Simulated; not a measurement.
```yaml
crystal:
  periodic: [false, false, false]
  atoms:
    - {symbol: Cu, position_ang: [0.955212, 1.655842, -0.010517]}
    - {symbol: N, position_ang: [4.969174, 3.689178, 0.024433]}
    - {symbol: C, position_ang: [8.104927, 3.321463, 0.000269]}
    - {symbol: C, position_ang: [3.658362, 6.323793, 0.091318]}
    - {symbol: C, position_ang: [5.319383, 9.205528, 0.133272]}
    - {symbol: N, position_ang: [0.719960, 6.148095, 0.063057]}
    - {symbol: C, position_ang: [-1.156419, 8.687050, 0.075978]}
    - {symbol: H, position_ang: [9.224393, 4.412889, -1.902312]}
    - {symbol: H, position_ang: [8.647149, 0.947644, -0.148942]}
    - {symbol: H, position_ang: [9.226264, 4.158049, 2.030253]}
    - {symbol: H, position_ang: [5.677931, 10.010785, -2.147126]}
    - {symbol: H, position_ang: [7.508577, 8.966164, 1.171807]}
    - {symbol: H, position_ang: [4.078813, 10.932836, 1.320611]}
    - {symbol: H, position_ang: [-3.488777, 7.980013, -0.030301]}
    - {symbol: H, position_ang: [-0.799216, 10.202769, -1.832017]}
    - {symbol: H, position_ang: [-0.947990, 10.074802, 2.103123]}
    - {symbol: C, position_ang: [-1.016285, -1.752975, -0.047778]}
    - {symbol: N, position_ang: [-2.325408, -4.017912, -0.062620]}
    - {symbol: C, position_ang: [-3.902062, -6.749215, -0.061109]}
    - {symbol: C, position_ang: [-6.791207, -6.315924, 1.664588]}
    - {symbol: C, position_ang: [-4.550061, -7.594107, -3.282297]}
    - {symbol: C, position_ang: [-1.963648, -9.104571, 1.424824]}
    - {symbol: H, position_ang: [-8.165252, -4.592710, 0.625985]}
    - {symbol: H, position_ang: [-8.053938, -8.400403, 1.699790]}
    - {symbol: H, position_ang: [-6.330136, -5.651006, 3.962894]}
    - {symbol: H, position_ang: [-5.770692, -9.702405, -3.349566]}
    - {symbol: H, position_ang: [-2.478986, -7.856078, -4.538624]}
    - {symbol: H, position_ang: [-5.899487, -5.880937, -4.368760]}
    - {symbol: H, position_ang: [-1.446862, -8.471858, 3.720367]}
    - {symbol: H, position_ang: [0.131894, -9.385280, 0.213979]}
    - {symbol: H, position_ang: [-3.135570, -11.241516, 1.455442]}
basis:
  gaussian: {orbitals: def2-mTZVP}
hamiltonian: {xc: {name: PBE-QIDH}}
scf: {omitted_lower_state_checks: [starts]}
```

```sh
$ dft run in.yaml --threads 2 --pin off --events-out ev --progress --plain --max-ram 32768MiB --backend cuda --devices 0, --max-vram 18GiB
```

Output, abridged:

```
Functional definition: PBE-QIDH
  name "PBE-QIDH"
  cite "Brémond, Sancho-García, Pérez-Jiménez & Adamo, J. Chem. Phys. 141, 031101 (2014) doi:10.1063/1.4890314"
  cite "Perdew, Burke & Ernzerhof, Phys. Rev. Lett. 77, 3865 (1996) doi:10.1103/PhysRevLett.77.3865"
  parameter a = 3^(-1/3)
  parameter c = 1/3
  exchange = (1 - a)*pbe_x + a*exact_x
  correlation = (1 - c)*pbe_c + c*(mp2_os + mp2_ss)
these checks for a lower state are left out or cut short: starts
3049 factors; integrals over basis functions are off by at most 4.4e-4 eV
mean field evaluation 1: about -58347.4851 eV, gradient 1.9e2 eV
mean field evaluation 2: about -58347.5582 eV, gradient 1.9e2 eV
mean field evaluation 4: about -57921.0385 eV, gradient 3.2e2 eV
mean field evaluation 8: about -58497.3617 eV, gradient 3.1e1 eV
mean field evaluation 16: about -58514.6765 eV, gradient 8.3e-1 eV
mean field evaluation 32: about -58515.0552 eV, gradient 1.5e-1 eV
mean field -58515.16677316 eV, -2150.3927159092 hartree, gradient 2.1e-6 eV, S^2 0.000000; 0 other end points of the search recorded, 0 dependent functions left out; unrestricted orbitals would lower it
17 core orbitals not correlated: weight in the atoms' cores, before any rotation towards them, 1.000 or more for the frozen orbitals, at most 0.000 for the correlated occupied ones
reference -58515.16682375 eV, -2150.3927177681 hartree; 44, 44 occupied and 254, 254 virtual orbitals, 3049 factors
second order -97.85791224 eV of doubles, -0.00000000 eV of singles
Total energy: -58547.78612783 eV, -2151.5914550830 hartree
Checks for a lower state left out: starts
```

In this input the geometry is stretched to more than twice its size. Self-consistency was reached. The result belongs to that input, not to the species as meant.

Correlated methods freeze 17 core orbitals. The restricted singlet is unstable: a solution with broken spin symmetry lies lower.

Timing: the run behind this (31 atoms in its input) took 14 s of wall time on one NVIDIA H100 GPU, with 2 threads of AMD EPYC 7R13. The host and GPU were shared, and the program was a development build.
